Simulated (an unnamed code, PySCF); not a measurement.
Gas-phase reaction in SMILES: FC1=C(F)OC1 -> FC1(F)C=CO1 [2,2-difluorooxete]
Geometries: B3LYP-D3(BJ)/def2-TZVP minima from the unnamed code, one conformer each, not searched for the lowest. Frequencies are from the unnamed code or PySCF.

Property: isomerisation energy (enthalpy at 298 K, with B3LYP-D3(BJ) rigid-rotor harmonic-oscillator terms), in kcal/mol. Cores are frozen in the correlated levels unless marked. Spin-orbit coupling is left out. Non-relativistic unless marked X2C. CBS(X,Y): correlation extrapolated as X^-3; Hartree-Fock from the larger set. The bracket is a focal-point correction in the basis named.

```
level                                                                 program  isomerisation energy (kcal/mol)
-------------------------------------------------------------  --------------  -------------------------------
revPBE/def2-TZVPD                                                     unnamed                              ___
BHLYP/def2-TZVPD                                                      unnamed                              ___
TPSSh-D3(BJ)/def2-TZVPD                                         PySCF + dftd3                            -16.6
TPSSh-D4/def2-TZVPD                                             PySCF + dftd4                            -16.7
r2SCANh/def2-TZVPD                                                    unnamed                            -19.4
r2SCAN0/def2-TZVPD                                                    unnamed                            -19.7
HSE06-D3(BJ)/def2-TZVPD                                       unnamed + dftd3                            -17.5
CAM-B3LYP/def2-TZVPD                                                  unnamed                            -18.9
LC-wPBE-D3(BJ)/def2-TZVPD                                     unnamed + dftd3                            -18.4
B2GP-PLYP-D4/def2-TZVPD                                       unnamed + dftd4                            -19.4
B2PLYP-D4/def2-TZVPD                                          unnamed + dftd4                            -18.9
PBE-QIDH/def2-TZVPD                                                   unnamed                            -19.3
CCSD/6-31G*                                                           unnamed                            -22.7
X2C-CCSD(T)/cc-pVTZ-DK                                                unnamed                            -20.5
CCSD(T) with core electrons/cc-pwCVTZ                                 unnamed                            -20.2
RI-MP2/CBS(aug-cc-pVTZ,aug-cc-pVQZ)+[CCSD(T)-MP2]/aug-cc-pVTZ         unnamed                              ___
```

Q: Some entries are withheld; supply them.

A: 
- revPBE/def2-TZVPD, isomerisation energy (kcal/mol): -15.7
- BHLYP/def2-TZVPD, isomerisation energy (kcal/mol): -19.6
- RI-MP2/CBS(aug-cc-pVTZ,aug-cc-pVQZ)+[CCSD(T)-MP2]/aug-cc-pVTZ, isomerisation energy (kcal/mol): -20.4
